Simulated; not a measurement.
Species: C4+. Configuration: 1s1.75 2p0.25 (fractional occupations, a model configuration). Method: scalar-relativistic Kohn-Sham, PBE, spin-polarised, spherical densities, point nucleus; open shells are filled with parallel spins first; computed with a radial shooting solver on a logarithmic mesh with Libxc functionals.

Radial electron density D(r) = 4 pi r^2 rho(r):

r (bohr),D(r) (e/bohr),spin D(r)
0.016,0.2952,0.0431
0.01986,0.4339,0.0634
0.02465,0.6306,0.0922
0.03059,0.9041,0.132
0.03827,1.290,0.189
0.0475,1.778,0.260
0.05895,2.388,0.349
0.07316,3.104,0.454
0.0908,3.877,0.567
0.1127,4.609,0.674
0.1399,5.160,0.755
0.1736,5.365,0.787
0.2154,5.099,0.754
0.2674,4.346,0.656
0.3318,3.253,0.519
0.4118,2.100,0.385
0.5152,1.141,0.290
0.6395,0.5859,0.252
0.7936,0.3352,0.240
0.985,0.2358,0.217
1.222,0.1688,0.167
1.517,0.1000,0.0999
1.883,0.04361,0.0436
2.337,0.01272,0.0127
2.9,0.002234,0.00223
3.6,0.0002102,0.000210

D(r) has 1 maximum, at r = 0.172 bohr.

The calculation behind this took 0.1 s on one thread (processor not recorded).
